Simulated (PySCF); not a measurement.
# Vertical ionisation of several complexes

Computed with PySCF 2.14.0, PBE, def2-SVP on the ligands and scalar-relativistic core potentials on the metal (def2; Stuttgart 1997 for actinides; CRENBL for Ra), no spin-orbit coupling, vacuum. One electron is taken off at the relaxed geometry; the lower of the one or two spin states computed is given. Charges are Mulliken's.

The compounds:

| compound | state | point group | M–first ligand (Å) |
| --- | --- | --- | --- |
| [BiBr2]+ | singlet | C2v | 2.552 |
| [BiCl4]+ | singlet | Td | 2.418 |
| [PbI]+ | singlet | C∞v | 2.723 |
| [WO(OH)3]+ | singlet | C3v | 1.691 |
| [Ac(OH)2]+ | singlet | C2v | 2.134 |

Q: Order them by vertical ionisation energy, lowest first.
A. [PbI]+
B. [Ac(OH)2]+
C. [WO(OH)3]+
D. [BiBr2]+
E. [BiCl4]+

A: B (15.02 eV), A (15.15 eV), D (15.39 eV), E (16.06 eV), C (17.29 eV).

Q: What are the other results?

A: 
```tsv
compound	ionisation energy (eV)	−ε(HOMO) (eV)	state after	change of charge on M (e)	spin on M after (e)
[BiBr2]+	15.39	12.38	doublet	0.28	-0.08
[BiCl4]+	16.06	13.40	doublet	0.06	-0.05
[PbI]+	15.15	11.99	doublet	0.41	0.00
[WO(OH)3]+	17.29	13.94	doublet	0.17	-0.11
[Ac(OH)2]+	15.02	11.56	doublet	0.49	-0.01
```

One start shape was tried for each compound. Distances are means of the shortest metal–ligand contacts. Open shells may have lower solutions than those found.

Cost: 18 timed runs behind this (inputs of 2 to 8 atoms) took 2.3 s to 2.4 min of wall time each (median 19 s), on 2 threads of various Arm Neoverse and Intel Xeon processors. The hosts were shared with other jobs.
